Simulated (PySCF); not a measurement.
Mo(CO)6, C6MoO6 (singlet state).
SMILES: `[O+]#[C-]->[Mo](<-[C-]#[O+])(<-[C-]#[O+])(<-[C-]#[O+])(<-[C-]#[O+])<-[C-]#[O+]`

Method: PySCF, PBE0-D3(BJ)/def2-SVP geometry optimisation, gas phase, def2 core potentials past Kr.

Masses are those of the commonest isotopes; rigid-rotor values at the optimised geometry. 

Question: Give the principal moments of inertia and the rotational constants in GHz.

Answer: Ia = 854.61, Ib = 854.89, Ic = 855.46 u·Å²; 505379 MHz·u·Å²/I gives 591.4, 591.2 and 590.8 MHz, that is A = 0.5914, B = 0.5912, C = 0.5908 GHz.

Question: Classify the top.

Answer: A spherical top, as the point group Oh requires three equal moments.

The point group Oh allows no dipole (computed: 0.01 D), so a rigid rotor has no electric-dipole lines.

Question: Estimate the classical rotational partition function at 25 K, 100 K and 500 K.

Answer: Point group Oh, symmetry number σ = 24; q = (√π/σ)·√((kT/h)³/(ABC)), k/h = 20836.6 MHz/K: 1930 at 25 K, 15500 at 100 K, 173000 at 500 K.

Not checked by PBE0-D3(BJ)/def2-SVP frequencies. No vibrational averaging or centrifugal distortion is included, and the geometry carries the error of its method.

The PBE0-D3(BJ)/def2-SVP geometry optimisation behind this (13 atoms in its input) took 4 min of wall time on one thread of Intel Xeon Platinum 8488C, with a peak memory of 0.97 GiB. The host was shared, so the time is rough.
